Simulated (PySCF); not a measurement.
**Spin states and ions at one geometry of Pb(CCH)4**

PySCF 2.14.0, RKS PBE0, Pb def2-SVP with ECP60, C def2-SVP, H def2-SVP; non-relativistic Hamiltonian with scalar-relativistic core potentials where named; density fitting; no spin-orbit coupling; singlets restricted, open shells unrestricted. The geometry is relaxed for charge 0, singlet, vacuum:

```xyz
13

Pb    0.0000    0.0000    0.0000
C     1.2373    1.2373    1.2373
C     1.9388    1.9388    1.9388
H     2.5601    2.5601    2.5601
C    -1.2373   -1.2373    1.2373
C    -1.9388   -1.9388    1.9388
H    -2.5601   -2.5601    2.5601
C     1.2373   -1.2373   -1.2373
C     1.9388   -1.9388   -1.9388
H     2.5601   -2.5601   -2.5601
C    -1.2373    1.2373   -1.2373
C    -1.9388    1.9388   -1.9388
H    -2.5601    2.5601   -2.5601
```

Energies count from the relaxed state; an electron taken off or put on is at rest in vacuum. Charges and spins are Mulliken's.

| state | energy (eV) | spin squared | charge on Pb1 (e) | spin on Pb1 (e) | dipole about the centre of mass (D) |
| --- | --- | --- | --- | --- | --- |
| charge 0, singlet, vacuum | 0.00 | 0.00 | 0.84 | 0.00 | 0.00 |
| charge 0, triplet, vacuum | 6.00 | 2.01 | 0.71 | 0.33 | 0.04 |

What does the state charge +1, doublet, vacuum give?

energy (eV) 9.86, spin squared 0.75, charge on Pb1 (e) 0.95, spin on Pb1 (e) -0.05, dipole about the centre of mass (D) 0.17.

With an electron taken off (doublet) the charges change, summed by element, by Pb +0.11 e, C +0.65 e, H +0.24 e. The vertical ionisation energy is 9.86 eV, against −ε(HOMO) = 8.28 eV of the relaxed state. The level lies 1.6 eV too high, as is usual for semilocal functionals and global hybrids, which keep a self-interaction error.

Open shells may have lower solutions than those found. Hard to converge, so the more doubtful: charge +1, doublet, vacuum.

Run times: 4 timed runs behind this (inputs of 13 atoms) needed 7.1 to 25 s of wall time each, on 4 threads of AMD EPYC 9R45 (Zen 5). The hosts were shared with other jobs, which can slow a run.
